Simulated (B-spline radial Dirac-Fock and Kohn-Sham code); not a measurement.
How the binding energies of Cf⁵⁶⁺ add up

System: the Cf⁵⁶⁺ ion, [Kr] 4d6; nuclear rms radius 5.8435 fm (A = 251).

Input of the calculation (task.json; shells as n, l, electrons):

```json
{"items": [{
  "Z": 98,
  "q": 56,
  "cfg": [[1, 0, 2], [2, 0, 2], [2, 1, 6], [3, 0, 2], [3, 1, 6], [3, 2, 10], [4, 0, 2], [4, 1, 6], [4, 2, 6]],
  "A": 251,
  "rrms": 5.8435,
  "do": ["binding"]
}]}
```

Run with: `python xray_run.py task.json out`

Calculated with a radial B-spline solver, using Dirac-Fock (average of configuration) total-energy differences with a finite nucleus, the Breit interaction including its frequency dependence, and self-energy and vacuum-polarisation corrections. Electron correlation is not included. Energies are counted from the vacuum level.

All terms are in eV, carry their sign (relaxation lowers the binding energy) and add up to the binding energy; ⟨r⟩ is the mean radius of the orbital in the initial state.

```
subshell  −ε (Koopmans)  relaxation    Breit  self-energy  vacuum polarisation  binding energy  ⟨r⟩ (bohr)
       K       139017.7      -74.28  -602.48      -443.83               122.11        138019.2       0.012
      L1        29260.6      -30.97   -79.07       -76.02                20.40         29094.9       0.051
      L2        28358.9      -37.01  -129.45        -9.26                 3.04         28186.2       0.041
      L3        23084.2      -29.93   -66.29        -7.14                -0.57         22980.3       0.052
      M1         9791.6       -8.67   -17.44       -18.29                 4.94          9752.1       0.132
      M2         9387.8       -9.88   -28.20        -2.76                 0.82          9347.8       0.124
      M3         8110.1       -7.70   -14.03        -2.06                -0.18          8086.2       0.142
      M4         7496.1      -10.22   -12.46         1.03                -0.20          7474.2       0.122
      M5         7247.5       -9.35    -8.54         0.42                -0.19          7229.8       0.128
      N1         4468.4       -1.44    -5.60        -5.88                 1.59          4457.1       0.269
      N2         4278.7       -1.61    -8.82        -0.87                 0.27          4267.6       0.265
      N3         3863.3       -1.24    -4.29        -0.68                -0.06          3857.0       0.293
    N4,5         3539.3       -1.36    -2.90         0.19                -0.06          3535.2       0.288
```

For the deepest level, K (1s), the Breit terms make up -0.437 % of the binding energy, QED -0.233 % and orbital relaxation -0.054 %.

Going to the tabulated ground configuration of the next ion removes an electron from N4,5 (4d), computed at 3535.2 eV. NIST lists 3503 ± 5 eV as the ionisation energy of this species (theoretical), -32.20 eV from the computed value. Where a p, d or f shell is open in either ion the computed value averages over both j values and all terms, while the table refers to the lowest levels; that difference holds spin-orbit splitting (largest in heavy or highly charged ions), term energies where several electrons share open shells, and correlation, and it can reach 10 % or more.
